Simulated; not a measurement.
Values are calculated unless marked as measured or tabulated.
The samarium ion Sm+, 61 electrons, occupied as [Xe] 4f6 6s1.

Code: a radial shooting solver on a logarithmic mesh with Libxc functionals. Model: Dirac Kohn-Sham, PBE, spin-unpolarised, spherical densities, finite nucleus; open shells fill j = l - 1/2 first; Fermi nuclear charge, rms radius 5.0819 fm.

Energy parts (eV):
| part | energy |
|---|---|
| total | -283914.57 |
| kinetic | 307809.35 |
| electron-nucleus | -695291.77 |
| Hartree | 109996.40 |
| exchange-correlation | -6428.55 |

Orbitals (lengths in bohr, moments of r in powers of bohr; <r^-3> diverges for s and p1/2; r(max) is where P^2 peaks):
orbital  occ.  eigenvalue (eV)   r(max)      <r^2>      <r^4>  <r^-3>  small-component weight
1s1/2       2        -46631.86  0.01449  0.0007049  1.318e-06       -                5.31e-02
2s1/2       2        -7621.328  0.08231    0.01105  0.0002114       -                1.17e-02
2p1/2       2        -7224.630  0.06237   0.008048  0.0001315       -                1.17e-02
2p3/2       4        -6621.786  0.06800   0.009291  0.0001696    8888                1.09e-02
3s1/2       2        -1674.107   0.2339    0.07417   0.008329       -                3.66e-03
3p1/2       2        -1503.303   0.2209    0.06934   0.007628       -                3.60e-03
3p3/2       4        -1381.236   0.2329    0.07654   0.009233    1856                3.38e-03
3d3/2       4        -1084.908   0.1857    0.06157   0.006798   309.5                3.26e-03
3d5/2       6        -1058.397   0.1891    0.06360   0.007212   277.3                3.19e-03
4s1/2       2        -337.2868   0.5399     0.3789     0.2090       -                1.15e-03
4p1/2       2        -271.7938   0.5457     0.4008     0.2407       -                1.08e-03
4p3/2       4        -245.0211   0.5713     0.4407     0.2910   407.9                9.99e-04
4d3/2       4        -137.2459   0.5830     0.5138     0.4317   57.16                8.38e-04
4d5/2       6        -132.4658   0.5914     0.5298     0.4594   50.56                8.17e-04
4f5/2       6          -8.6579   0.6118      1.388      6.778   6.248                4.36e-04
4f7/2       0          -8.1198   0.6170      1.454      7.656   6.009                4.26e-04
5s1/2       2         -49.2672    1.263      2.242      7.485       -                2.39e-04
5p1/2       2         -31.7814    1.383      2.885      12.99       -                1.87e-04
5p3/2       4         -28.2566    1.459      3.242      16.49   52.89                1.67e-04
6s1/2       1          -8.4079    3.437      17.23      444.1       -                3.20e-05

The highest occupied level is 6s1/2 at -8.408 eV. For comparison, the ionisation energy in NIST's Atomic Spectra Database is 11.08 eV (semi-empirical). In exact Kohn-Sham theory the highest level is minus the ionisation energy, but local and semilocal functionals leave it too shallow, through self-interaction and a potential that decays too fast; potentials with the right tail come closer. The density falls to 0.001 e/bohr^3 at r = 4.54 bohr. Summed over all electrons, <r^2> = 58.63 bohr^2, which gives a Langevin (diamagnetic) susceptibility term of -46.4 x 10^-6 cm^3/mol. The electron density at the nucleus is 5.332e+05 e/bohr^3.

Beside tabulated values, note that spin-unpolarised runs miss the spin-polarisation part of the exchange energy of open shells.

Time and hardware: the run behind this took 0.26 s (wall time) on one thread (processor not recorded).
